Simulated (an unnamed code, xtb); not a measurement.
**Ranking isomers of CHAlSeSn**

3 gas-phase structures of CHAlSeSn, found in a search over its isomers (lower ones may exist). Each was relaxed with GFN2-xTB:

A. a triplet given by its coordinates
B. `[Se]=[C]1[AlH][Sn]1`, a triplet
C. a singlet given by its coordinates

A (Å):

```xyz
5

C    -0.0393    0.6780    0.4997
Al   -1.3968    1.6662    1.5302
Se    0.2298    2.2630    3.2916
Sn    1.7185    0.7817    1.8234
H    -0.0137    0.3620   -0.5468
```

Close contacts (Å): C1–Al2 1.97, C1–Sn4 2.20, Al2–Se3 2.47, Se3–Sn4 2.56, C1–H5 1.09.

C (Å):

```xyz
5

C     0.8632    0.7992    1.3551
Al   -0.9047    1.6515    1.2860
Se   -2.8804    2.5781    1.1598
Sn    2.5559    0.5505    2.4870
H     0.9083    0.2597    0.3866
```

Close contacts (Å): C1–Al2 1.96, C1–Sn4 2.05, Al2–Se3 2.19, C1–H5 1.11.

**Question.** Which do you expect lowest at r2SCAN-D4/def2-SVP, and how would the others follow?

**Answer.** Calculated order at r2SCAN-D4/def2-SVP: A (0.000), C (0.015), B (1.697) eV. Less than 1 kcal/mol parts A and C, so the order within that pair means little. CCSD(T)/def2-SVP + ΔMP2/def2-TZVPP after further relaxation puts C lowest instead.

Energies above the lowest of each column, in eV; the last columns are at BLYP-D3(BJ)/def2-SVP geometries and were run for some of them only (a dash: not run or not comparable):

```tsv
structure	HF/STO-3G	r2SCAN-D4/def2-SVP	BLYP-D3(BJ)/def2-SVP	CCSD(T)/def2-SVP + ΔMP2/def2-TZVPP
A	0.000	0.000	0.283	0.536
C	2.381	0.015	0.000	0.000
B	3.513	1.697	–	–
```

CCSD(T)/def2-SVP + ΔMP2/def2-TZVPP puts C lowest of those it was run on; HF/STO-3G picks A, r2SCAN-D4/def2-SVP picks A. CCSD(T)/def2-SVP + ΔMP2/def2-TZVPP orders those it was run on as C (0.000), A (0.536) eV. Some further structures that were screened fall inside this span and aren't listed. Frequencies (BLYP-D3(BJ)/def2-SVP) were run for A, C alone. GFN2-xTB has no spin polarisation and isn't compared across spin states. Open shells are spin-unrestricted, some with notable spin contamination. Atoms past krypton carry core potentials in the def2 sets, without spin–orbit terms. ΔMP2 is the change of the MP2 energy from the smaller to the larger basis.

Programs: unnamed code, xtb 6.7.1.

Wall time of the runs with 5 atoms in the input: unnamed code (14 runs), 1.3 to 99 s each. They ran on one thread of Arm Neoverse V1. The hosts were shared, and the unnamed code was a development build.
